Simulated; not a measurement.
Reaction (isomerisation): `OC(F)[SiH2]S` → `OC(S)[SiH2]F`

Isolated molecules relaxed with PBE0-D4/def2-TZVP; ΔE leaves out vibrations. CBS: MP2 limit from def2 TZ/QZ plus the TZ coupled-cluster correction, frozen cores. Each species was taken in one conformer, which may not be the lowest.

```
          level  ΔE (eV)
CCSD/def2-TZVPP    -0.94
   HF/CBS(def2)    -1.01
```

**Question.** What does CCSD(T)/CBS give? (An estimate is asked.)

**Answer.** Computed: -0.97 eV. The listed levels differ from it by 0.03, -0.04 eV.

Largest T1 diagnostic among the species: 0.012.

From PBE to PBE0 (25 % exact exchange), in def2-TZVPP and without D4, ΔE moves by −0.06 eV.

CCSD(T)/CBS has its own doubt, a few kJ/mol and more with outer-core shells, so smaller differences from it don't rank the levels.

Wall times of runs on species here: CCSD(T)/def2-TZVPP single point (2 runs), 2.1 to 2.5 min each. They ran on 4 threads of Arm Neoverse V1 or Arm Neoverse V2. Shared hosts; development build.
